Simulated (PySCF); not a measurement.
Structure problem from calculated spectra and properties.

Elements present: C, H and O. Monoisotopic mass: 142.0630 u.

| Property | Result |
| --- | --- |
| UV, strongest line | among the 10 lowest singlet transitions: S2 at 7.40 eV (168 nm, f = 0.554) [TDDFT CAM-B3LYP/def2-SVPD] |
| UV, first state | lowest singlet excitation: 7.12 eV (174 nm, f = 0.000) [TDDFT CAM-B3LYP/def2-SVPD] |
| Polarisability | 96.9 au [CAM-B3LYP/def2-SVPD] |
| Rotational structure | rotational constants A, B, C: 3.870, 0.534, 0.516 GHz [PBE0-D3(BJ)/def2-SVP] |
| NMR, other nuclei | isotropic shieldings of nuclei other than C and H, by class: 25 (1 O), 166 (2 O) ppm [GIAO PBE0/pcSseg-1] |
| Triplet | lowest triplet excitation (Tamm–Dancoff): 4.34 eV [TDA CAM-B3LYP/def2-SVPD] |
| Valence photoelectron | vertical ionisation energy: 9.96 eV [ΔSCF CAM-B3LYP/def2-SVPD] |
| 13C NMR | chemical shifts (computed TMS as zero) by class: 160.1 (1 C), 141.5 (2 C), 129.7 (2 C), 69.6 (2 C) ppm [GIAO PBE0/pcSseg-1] |
| 1H NMR | chemical shifts (computed TMS as zero) by class: 6.14 (2 H), 5.72 (2 H), 5.59 (2 H), 4.38 (4 H) ppm [GIAO PBE0/pcSseg-1] |
| Dipole | 0.39 D [CAM-B3LYP/def2-SVPD] |

Electronic properties: PySCF, gas phase, density fitting. Levels stand in brackets. Isolated species at its PBE0-D3(BJ)/def2-SVP geometry (one conformer only). NMR classes are plain means over equivalent atoms (diastereotopic ones count apart unless rotation or inversion swaps them), as if these changed places fast.

Question: Which formula fits the mass and the elements?

Answer: C7H10O3 (calculated 142.0630). No other formula that holds each of these elements comes within 0.0003 u with a fitting electron parity and a possible valence count.

Question: What is the compound? Reason from the data.

Answer: Numbering: `[CH2:1]=[CH:2][CH2:3][O:4][C:5](=[O:6])[O:7][CH2:8][CH:9]=[CH2:10]`. Its formula, C7H10O3, gives 3 degrees of unsaturation: 0 rings and 3 π bonds in the structure found. 7 carbons fall into 4 classes; from least to most shielded: carbonate carbon [C5] (160.1 ppm), alkene CH carbon [C2/C9] (141.5 ppm, 2 C, up to 2.5 ppm apart in this geometry), terminal =CH2 carbon [C1/C10] (129.7 ppm, 2 C, up to 6.8 ppm apart in this geometry), sp3 carbon bound to oxygen [C3/C8] (69.6 ppm, 2 C, up to 2.1 ppm apart in this geometry). Hydrogen classes from least to most shielded: 2 H on 2 alkene CH carbons, C2/C9 (6.14 ppm), 2 H on 2 terminal =CH2 carbons, C1/C10 (5.72 ppm), 2 H on 2 terminal =CH2 carbons, C1/C10 (5.59 ppm), 4 H on 2 like atoms (sp3 carbon bound to oxygen), C3/C8 (4.38 ppm, a mean of values up to 0.7 ppm apart in this geometry). The other shieldings belong to: 25 ppm, carbonate carbonyl oxygen [O6]; 166 ppm, oxygen singly bound to a carbonyl carbon [O4/O7]. The first electron is taken from the HOMO, whose largest Löwdin shares are 0.30 on a terminal =CH2 carbon, 0.29 on an alkene CH carbon, 0.06 on an sp3 carbon bound to oxygen and 0.06 on an alkene CH carbon. The optimised geometry has point group C1 and is an asymmetric top. Structure: `C=CCOC(=O)OCC=C` (diallyl carbonate). Computed isomers that give other values at the same levels: `C=C1C[C@@H](CO)[C@H]1OC=O` (rotational constant A: 2.002 GHz; this holds for the one conformer computed). The assignments are read from this structure; whether some other isomer fits the data as well wasn't checked.

Wall times with 20 atoms in the input: PBE0/pcSseg-1 NMR shielding, 32 s; PBE0-D3(BJ)/def2-SVP geometry optimisation (2 runs), 2.3 to 11 min each; TDDFT CAM-B3LYP/def2-SVPD, 7.9 min. They ran on one thread (processor not recorded). This isn't a like-for-like benchmark.
